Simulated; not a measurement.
Reactions of C6H12O (`CC(=O)CC(C)C`).

Calculated with an electronic-structure code (gas phase, PBE0-D4/def2-TZVP geometries, no zero-point term in ΔE). CBS: MP2 limit from def2 TZ/QZ plus the TZ coupled-cluster correction, frozen cores. This one scheme is used for every species, atoms too. For atomizations the MP2-based limit and the directly extrapolated one differ by several kJ/mol either way, and by 10 to 25 for some Ge, Se and Sn compounds, so smaller differences from it don't rank the levels. Open shells (•) are unrestricted, without spin–orbit coupling. Spin–orbit coupling would lower the free atoms: a little for C, O. Elements past krypton have def2 core potentials. For In outer-core shells are correlated without core-valence functions, so the limit isn't a true one: a few kJ/mol of doubt a bond, and 10 to 20 or more in all where bonds break to atoms. Each species was taken in one conformer, which may not be the lowest.

Problem. Order these by ΔE at CCSD(T)/CBS, lowest first. (An estimate is asked.)
A. `CC(=O)CC(C)C` + `C#CN` → `C#CNC(C)=O` + `CC(C)C`
B. `CC(=O)CC(C)C` → `OC1CCCCC1`
C. `CC(=O)CC(C)C` → `CC(=O)C(C)C` + `[CH2]` (triplet)
D. `CC(=O)CC(C)C` + `CC(C)=O` → `CC(=O)CC(=O)CC(C)C` + CH₄
E. `CC(=O)CC(C)C` + `C[O][In]([OH])[SH]` → `C[O][In]([SH])[O]C(C)C` + `CC(C)=O`
F. `CC(=O)CC(C)C` → `C=COCCCC`
G. `CC(=O)CC(C)C` + H₂ → `CCCC(C)=O` + CH₄
H. `CC(=O)CC(C)C` → 6 C• + 12 H• + O•

Solution. G (-0.60 eV), A (-0.32 eV), B (-0.16 eV), D (-0.04 eV), E (+0.33 eV), F (+1.06 eV), C (+4.59 eV), H (+80.76 eV).

Largest T1 diagnostic: 0.016, for `C[O][In]([OH])[SH]`.

Wall-clock times of runs on species here (2 to 24 atoms): PBE0-D4/def2-TZVP vibrational analysis (6 runs), 0.15 s to 2.3 min each on 2 to 4 threads; PBE0-D4/def2-TZVP relaxation (15 runs), 0.15 s to 2.2 min each on 2 to 5 threads, plus one NVIDIA H100 GPU for 8 of the runs. They ran on various AMD EPYC, Arm Neoverse and Intel Xeon processors (where recorded). Some hosts and some GPUs were shared, so the times are rough. The program was a development build.
